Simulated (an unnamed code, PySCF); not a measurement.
Energy difference R1 → P1, each structure at its B3LYP-D3(BJ)/def2-TZVP stationary point, reached from a drawn start; harmonic modes at that level show minima.
R1, BGeH7O2 (SMILES B[O][GeH3].O) (charge 0, multiplicity 1, Z-matrix in Å and degrees):
```
O
B 1 1.3452
H 2 1.1966 1 117.71
H 2 1.2003 3 121.50 1 -179.86
Ge 1 1.8264 2 127.31 3 179.99
H 5 1.5285 1 105.86 2 -120.03
H 5 1.5302 6 113.21 1 115.26
H 5 1.5368 6 112.82 7 129.03
H 1 1.9751 2 133.52 3 4.83
O 9 0.9692 1 146.68 2 176.97
H 10 0.9620 9 105.66 1 122.55
```
P1, BGeH7O2 (SMILES BO.[OH][GeH3]) (charge 0, multiplicity 1):
```xyz
11

Ge    -1.30335    -1.40368     1.05695
H     -0.98399    -2.47369    -0.00051
H     -2.51376    -0.54907     0.68044
H     -1.43608    -2.03432     2.45310
O      0.05424    -0.20528     1.10251
H      0.91337    -0.59855     1.28628
B      1.31427     1.53417    -1.63355
H      1.47895     2.26119    -2.56803
H      2.09631     0.65677    -1.37735
O      0.22562     1.72206    -0.87212
H      0.15442     1.09049    -0.12792
```

P less R. No zero-point or thermal terms; no spin–orbit coupling. One arrangement of each flexible species, with no search for the lowest. No counterpoise correction.

Correlated levels freeze the cores. In cc and def2 sets filled d and f shells under p-block atoms count as core.

Run with the unnamed code (Gaussian orbitals); PySCF for the D3/D4 terms. All values are computed, each at the level named.

Task: What is the computed reaction energy (PBE0-D3(BJ)/def2-TZVPPD)?

Result: -1.7 kcal/mol

Task: Give the reaction energy at the level HF/aug-cc-pVTZ.

Result: -1.2 kcal/mol

Task: Give the reaction energy at the level B2PLYP-D3(BJ)/def2-TZVPPD.

Result: -1.1 kcal/mol

The unnamed code is a first-principles code.
